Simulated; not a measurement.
Values are calculated unless marked as measured or tabulated.
Species: Ra. Configuration: [Rn] 7s2. Level of theory: scalar-relativistic Kohn-Sham, BP86, spin-polarised, spherical densities, finite nucleus; Fermi nuclear charge, rms radius 5.7211 fm (a radial shooting solver on a logarithmic mesh with Libxc functionals).

Radial electron density D(r) = 4 pi r^2 rho(r):

| r (bohr) | D(r) (e/bohr) |
|---|---|
| 0.0006673 | 9.969 |
| 0.0009264 | 15.79 |
| 0.001276 | 24.27 |
| 0.001771 | 36.76 |
| 0.002439 | 53.30 |
| 0.003359 | 73.85 |
| 0.004662 | 96.79 |
| 0.006421 | 116.0 |
| 0.008913 | 125.3 |
| 0.01227 | 120.9 |
| 0.01704 | 111.3 |
| 0.02347 | 117.7 |
| 0.03257 | 149.1 |
| 0.04486 | 170.6 |
| 0.06178 | 150.2 |
| 0.08576 | 135.9 |
| 0.1181 | 161.2 |
| 0.1639 | 133.8 |
| 0.2258 | 96.16 |
| 0.3134 | 114.1 |
| 0.4316 | 76.93 |
| 0.5992 | 38.28 |
| 0.8251 | 29.83 |
| 1.136 | 15.66 |
| 1.577 | 8.121 |
| 2.172 | 4.434 |
| 3.016 | 1.590 |
| 4.153 | 0.7108 |
| 5.765 | 0.3292 |
| 7.939 | 0.07114 |
| 11.02 | 0.004601 |

D(r) has 4 maxima, at r = 0.00935, 0.0452, 0.126, 0.313 bohr, and minima at 0.0185, 0.0798, 0.224 bohr, inside which lie 1.85, 10.90, 30.09 electrons.

The calculation behind this took 0.38 s of wall time on one thread (processor not recorded).
